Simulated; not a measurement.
Cost and result up the ladder for Ga(PH3)Me3 (C3H12GaP) (17 atoms). The state is a singlet with charge 0. Geometry: PBE-D4/def2-SVP.

Cartesian coordinates in Å:
```
C -1.708 0.183 1.260
C 0.402 1.922 -0.831
C 1.665 -0.514 1.252
Ga 0.086 0.362 0.385
P -0.313 -1.430 -1.503
H -1.442 -1.295 -2.376
H -0.523 -2.810 -1.178
H 0.662 -1.651 -2.530
H -1.752 0.871 2.132
H -1.895 -0.841 1.647
H -2.542 0.461 0.583
H 0.560 2.832 -0.213
H -0.463 2.128 -1.495
H 1.307 1.795 -1.461
H 2.522 -0.631 0.557
H 1.420 -1.508 1.679
H 2.014 0.125 2.092
```

The program on 4 threads of Arm Neoverse V1 on a shared host. Times are rough, and most runs start from the orbitals of an earlier one. PBE0-D4/def2-TZVP serves as the yardstick here, not as an exact answer. Differences are given only for rows in sets of like size (and for xTB, whose basis is part of the method), since another set adds its own error. Binding counts from free atoms at the same level (C triplet, Ga doublet, P quartet, H doublet; other spins of the atoms weren't run), without zero-point energy or a counterpoise term.

LC-ωPBE has ω = 0.4 bohr⁻¹. Correlated methods freeze 17 core orbitals; core or outer-core shells of Ga are correlated, in sets that lack core-valence functions. The rows differ in basis, and correlated rows in double-zeta sets carry the largest basis error. Another isomer (singlet) lies 0.35 eV lower at PBE0-D4/def2-TZVP; other spin states weren't run for this one.

Correlated methods converge slowly with the basis, most of all in double-zeta sets.

```tsv
level	functions	binding energy per atom (eV)	difference from PBE0-D4/def2-TZVP (eV)
LC-ωPBE/def2-TZVP	250	3.43	-0.02
PBE0-D4/def2-SVP	152	3.46	–
r2SCAN-D4/def2-TZVP	250	3.46	0.01
r2SCANh-D4/def2-TZVP	250	3.45	0.00
CCSD(T)/def2-SVP	152	3.29	–
MP2/def2-TZVP	250	3.33	-0.12
PBE-D4/def2-SVP	152	3.49	–
PBE0-D4/def2-TZVP	250	3.45	0.00
BHLYP-D4/def2-TZVP	250	3.40	-0.06
PBE-D4/def2-TZVP (with forces)	250	3.48	0.03
```

Task: Estimate how long each takes.

Result: PBE-D4/def2-SVP 1.7 s; PBE0-D4/def2-SVP 2.6 s; PBE-D4/def2-TZVP (with forces) 3.9 s; LC-ωPBE/def2-TZVP 4.1 s; MP2/def2-TZVP 4.7 s; BHLYP-D4/def2-TZVP 5.5 s; PBE0-D4/def2-TZVP 6.5 s; r2SCAN-D4/def2-TZVP 7 s; r2SCANh-D4/def2-TZVP 8 s; CCSD(T)/def2-SVP 36 s. On shared hardware such times vary by a factor of up to 3.
